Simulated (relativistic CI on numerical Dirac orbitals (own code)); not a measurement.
## Charge states of neptunium

Method of calculation: Dirac-Coulomb-Breit CI, KLI orbitals optimised for each configuration, model QED, valence Slater integrals scaled by 0.9 (own radial code, finite nucleus).

Each species is treated in one configuration, given outside its closed core. Radial values are for the open shell of highest l, unscaled and averaged over j; ζ includes the Breit term. Labels give the leading LS character, summed over repeated terms.

```tsv
Ion	Configuration	Its lowest level	LS weight (%)	Next level	E (cm⁻¹)	⟨r⟩ (bohr)	⟨r²⟩ (bohr²)	F² (cm⁻¹)	F⁴ (cm⁻¹)
Np50+	4d⁷	⁴F9/2	54	J = 3/2 (mixed)	51820	0.3083	0.1088	323500	220300
Np51+	4d⁶	J = 4 (mixed)	42	J = 2 (mixed)	33044	0.3065	0.1076	325200	221500
Np52+	4d⁵	J = 5/2 (mixed)	27	J = 5/2 (mixed)	430660	0.3048	0.1064	326900	222700
Np53+	4d⁴	³P0	61	⁵D1	455940	0.3032	0.1052	328500	223900
Np54+	4d³	J = 3/2 (mixed)	42	⁴F5/2	464480	0.3015	0.1041	330200	225100
Np55+	4d²	³F2	71	³P0	95117	0.2998	0.103	331900	226300
Np56+	4d	²D3/2	100	²D5/2	518250	0.2982	0.1018		
Np57+	3d¹⁰4s²4p⁶	¹S0	100						
Np58+	3d¹⁰4s²4p⁵	²P°3/2	100	²P°1/2	2.6069e+06	0.2968	0.1001		
Np59+	3d¹⁰4s²4p⁴	³P2	68	¹S0	96286	0.2956	0.09932	339600	
Np60+	3d¹⁰4s²4p³	?	?	?	?	?	?	?	?
Np61+	3d¹⁰4s²4p²	³P0	68	³P1	2.6229e+06	0.2931	0.0977	342000	
Np62+	3d¹⁰4s²4p	²P°1/2	100	²P°3/2	2.7117e+06	0.2919	0.09691		
Np63+	3d¹⁰4s²	¹S0	100						
Np64+	3d¹⁰4s	²S1/2	100			0.2793	0.08808		
Np65+	3d¹⁰	¹S0	100						
Np66+	3d⁹	²D5/2	100	²D3/2	1.6093e+06	0.131	0.0199		
Np67+	3d⁸	³F4	83	J = 2 (mixed)	96873	0.1302	0.01966	783100	505500
Np68+	3d⁷	⁴F9/2	53	J = 3/2 (mixed)	141980	0.1294	0.01941	788300	509100
Np69+	3d⁶	J = 4 (mixed)	43	J = 2 (mixed)	92165	0.1287	0.01918	793600	512700
Np70+	3d⁵	J = 5/2 (mixed)	28	J = 5/2 (mixed)	1.5606e+06	0.1279	0.01895	798900	516200
Np71+	3d⁴	³P0	62	⁵D1	1.629e+06	0.1272	0.01872	804100	519800
Np72+	3d³	J = 3/2 (mixed)	43	⁴F5/2	1.6554e+06	0.1265	0.0185	809300	523300
Np73+	3d²	³F2	70	³P0	251000	0.1257	0.01828	814500	526800
```

Fill in the row of Np60+.

Its lowest level J = 3/2 (mixed); LS weight (%) 49; Next level ⁴S°3/2; E (cm⁻¹) 2.5863e+06; ⟨r⟩ (bohr) 0.2943; ⟨r²⟩ (bohr²) 0.09851; F² (cm⁻¹) 340800.

Time and hardware: 24 timed runs behind this took 0.07 to 0.13 s of wall time each (median 0.09 s), on one thread (processor not recorded).
